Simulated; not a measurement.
Mc111+, 4 electrons, occupied as [He] 2s2 (not the ground configuration). Method: Dirac Kohn-Sham, PBE, spin-unpolarised, spherical densities, finite nucleus; Fermi nuclear charge, rms radius 6.1 fm (estimated from 0.836 A^(1/3) + 0.57 fm); computed with a radial shooting solver on a logarithmic mesh with Libxc functionals.

Unscreened Slater integrals over Kohn-Sham orbitals (hartree). Large and small components are both included. Empty in this configuration: 2p1/2.

\begin{tabular}{lr}
integral & value \\ \hline
F0(2s1/2,2s1/2) & 24.964 \\
F0(2s1/2,1s1/2) & 38.311 \\
G0(2s1/2,1s1/2) & 6.4472 \\
F0(2s1/2,2p1/2) & 27.932 \\
G1(2s1/2,2p1/2) & 11.971 \\
F0(1s1/2,1s1/2) & 106.38 \\
F0(1s1/2,2p1/2) & 48.107 \\
G1(1s1/2,2p1/2) & 6.1054 \\
F0(2p1/2,2p1/2) & 33.235 \\
\end{tabular}

The run behind this took 0.03 s on one thread of AMD EPYC 7R43. The host was shared, so the time is rough.
